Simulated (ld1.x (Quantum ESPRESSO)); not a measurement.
## Building the ultrasoft potential for manganese (PBE, scalar-relativistic).

* Element: manganese
* Generator: ld1.x (Quantum ESPRESSO) 7.5
* Type: ultrasoft
* Functional: PBE
* Relativity: scalar-relativistic
* Frozen core: [Ne]
* Valence charge: 15
* Reference configuration: 3s2 3p6 3d5 4s1 4p0 (charge +1)
* Partial waves: 3s (bound): rcut 1.25, rcutus 1.40 bohr; 4s (bound): rcut 1.25, rcutus 1.40 bohr; 3p (bound): rcut 1.25, rcutus 1.35 bohr; 4p (bound, empty): rcut 1.25, rcutus 1.35 bohr; 3d (bound): rcut 1.15, rcutus 1.30 bohr; 3d channel at -0.65 Ry: rcut 1.15, rcutus 1.30 bohr
* Local potential: all-electron potential smoothed inside 1.30 bohr (lloc = -1)
* Core correction: Bessel-smoothed model core, default radius (core density twice the valence density)
* Augmentation charge: built from norm-conserving waves at rcut, not smoothed further

All-electron outer shells of the reference configuration (PBE, scalar-relativistic, ld1.x):

```json
{"shell": "2p", "level (eV)": "-638.32", "outermost node (bohr)": "–", "outermost maximum (bohr)": "0.19"}
{"shell": "3s", "level (eV)": "-94.10", "outermost node (bohr)": "0.34", "outermost maximum (bohr)": "0.74"}
{"shell": "3p", "level (eV)": "-62.83", "outermost node (bohr)": "0.31", "outermost maximum (bohr)": "0.75"}
{"shell": "3d", "level (eV)": "-14.91", "outermost node (bohr)": "–", "outermost maximum (bohr)": "0.76"}
{"shell": "4s", "level (eV)": "-11.88", "outermost node (bohr)": "1.05", "outermost maximum (bohr)": "2.38"}
{"shell": "4p", "level (eV)": "-7.19", "outermost node (bohr)": "1.15", "outermost maximum (bohr)": "2.95"}
```

Problem. Is the overlap operator S = 1 + Σ q|β⟩⟨β| positive definite (Bessel basis up to 400 Ry)?

Solution. Yes: its lowest eigenvalue is 0.10 (s channel).

Problem. Tests: 3s2 3p6 3d5 4s2 4p0; 3s2 3p6 3d5 4s0 4p0; 3s2 3p6 3d4 4s0 4p0; 3s2 3p6 3d6 4s1 4p0; 3s2 3p6 3d6 4s0 4p0; 3s2 3p6 3d5 4s1.5 4p0; 3s2 3p6 3d5 4s1 4p1. Which has the largest error in its energy relative to the reference configuration, and how large is it?

Solution. 3s2 3p6 3d5 4s0 4p0, with +3123 meV (all-electron minus pseudo) on +15.60 eV.

A Bessel basis up to 400 Ry misses an occupied level by 3.29 Ry, so cutoffs and ghosts were not judged. The potential misses its own reference levels by up to 2.4 eV, so it is not fit for use.

The calculation behind this took 3.2 s of wall time on one thread (processor not recorded).
